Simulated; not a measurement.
U+, configuration [Hg] 5f3 6p4 7s2 7p2 (not the ground configuration). All-electron calculation, non-relativistic Kohn-Sham, BLYP, spin-polarised, spherical densities, point nucleus; open shells are filled with parallel spins first (spin-orbit coupling, left out, can overturn this in heavy ions); relativity is left out, which matters for an element this heavy. Program: a radial shooting solver on a logarithmic mesh with Libxc functionals.

Unscreened Slater integrals over Kohn-Sham orbitals (eV). They are taken over the spin-up orbitals.

integral     value
F0(7p,7p)   5.7835
F2(7p,7p)   3.2246
F0(7p,7s)   6.1614
G1(7p,7s)   4.1036
F0(7p,5f)   7.4028
F2(7p,5f)   1.4112
G2(7p,5f)  0.35018
G4(7p,5f)  0.32378
F0(7p,6p)   7.1453
F2(7p,6p)   2.0204
G0(7p,6p)  0.34278
G2(7p,6p)  0.49122
F0(7s,7s)   6.6682
F0(7s,5f)   8.4331
G3(7s,5f)  0.44372
F0(7s,6p)   8.0866
G1(7s,6p)  0.63566
F0(5f,5f)   19.866
F2(5f,5f)   10.034
F4(5f,5f)   6.5806
F6(5f,5f)   4.8385
F0(5f,6p)   15.479
F2(5f,6p)   6.7853
G2(5f,6p)   4.0883
G4(5f,6p)   3.1184
F0(6p,6p)   13.603
F2(6p,6p)   7.5053

Derived for the open shells (J is the average intra-shell exchange parameter used in DFT+U). 5f: F4/F2 = 0.656, F6/F2 = 0.482, J = (286 F2 + 195 F4 + 250 F6)/6435 = 0.8333 eV. 6p: J = F2/5 = 1.501 eV. 7p: J = F2/5 = 0.6449 eV.

The run behind this took 0.35 s (wall time) on one thread (processor not recorded).
